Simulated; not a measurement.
Basis sets compared for C₉H₁₆, a cluster cut from hexagonal diamond. Charge 0, multiplicity 1. Geometry PBE-D4/def2-SVP. The program on 2 threads of AMD EPYC 7R13 on a shared host and a share (18 GiB) of an NVIDIA H100 80GB HBM3; times are rough, and most runs start from earlier orbitals.

Cartesian coordinates in Å:
```
C -0.572 -1.092 -0.852
C -1.367 0.088 -0.260
C -0.228 -0.930 1.823
C -1.218 0.120 1.295
C -0.873 1.393 -0.921
C 0.918 -0.927 -0.492
C 1.105 -0.912 1.059
C 1.443 0.364 -1.156
C 0.637 1.602 -0.737
H -0.964 -2.060 -0.479
H -0.694 -1.114 -1.957
H -2.440 -0.039 -0.514
H -0.685 -1.940 1.740
H -0.048 -0.774 2.908
H -2.206 -0.032 1.777
H -0.884 1.131 1.619
H -1.110 1.352 -2.008
H -1.433 2.263 -0.513
H 1.486 -1.783 -0.913
H 1.722 -1.777 1.378
H 1.684 -0.010 1.358
H 1.385 0.243 -2.262
H 2.518 0.507 -0.915
H 0.850 1.838 0.329
H 0.974 2.492 -1.308
```

Binding counts from free atoms (C triplet, H doublet) in the same basis, without a counterpoise term.

| level | functions | energy (Eh) | HOMO (eV) | LUMO (eV) | binding per atom (eV) | wall time |
| --- | --- | --- | --- | --- | --- | --- |
| PBE-D4/def2-SVP | 206 | -351.8829 | -6.51 | 0.59 | 4.51 | 2.5 s |
| PBE0-D4/def2-SVP | 206 | -351.9544 | -7.84 | 1.45 | 4.47 | 2.6 s |

(1) Estimate the rows for PBE-D4/def2-TZVP (with forces), PBE0-D4/def2-TZVP.

Answers

(1) 
```json
{"level": "PBE-D4/def2-TZVP (with forces)", "functions": "375", "energy (Eh)": "-352.2498", "HOMO (eV)": "-6.53", "LUMO (eV)": "0.12", "binding per atom (eV)": "4.45", "wall time": "3.8 s"}
{"level": "PBE0-D4/def2-TZVP", "functions": "375", "energy (Eh)": "-352.3136", "HOMO (eV)": "-7.81", "LUMO (eV)": "0.92", "binding per atom (eV)": "4.41", "wall time": "3 s"}
```
